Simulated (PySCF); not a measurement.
PySCF was given this input:
```python
from pyscf import gto, scf, dft

mol = gto.Mole()
mol.atom = '''
    Se   -0.15630495    0.00143919    0.21752442
    F     0.90700297    1.45260452    0.33689586
    F     1.08587260   -0.92202138   -0.76049937
    F    -1.08019826   -1.52670060    0.33808252
    F    -0.90749879    0.72698115   -0.70460239
'''
mol.basis = '6-31g'
mol.charge = 1
mol.spin = 1
mol.verbose = 4
mol.build()

mf = dft.UKS(mol)
mf.xc = 'tpss'
mf.kernel()
g = mf.nuc_grad_method()
grad = g.kernel()
```

**Question.** What is the computed nuclear repulsion energy (TPSS/6-31G, gradient run with PySCF)?

**Answer.** 483.5350 Eh

**Question.** What number of basis functions does TPSS/6-31G, gradient give?

**Answer.** 63

The nuclear repulsion energy follows from the nuclear charges and positions alone, and the number of basis functions from the elements and the basis set. Neither depends on the functional or the SCF state.

**Question.** Roughly what does it cost on one core?

**Answer.** very roughly 15 core-seconds.
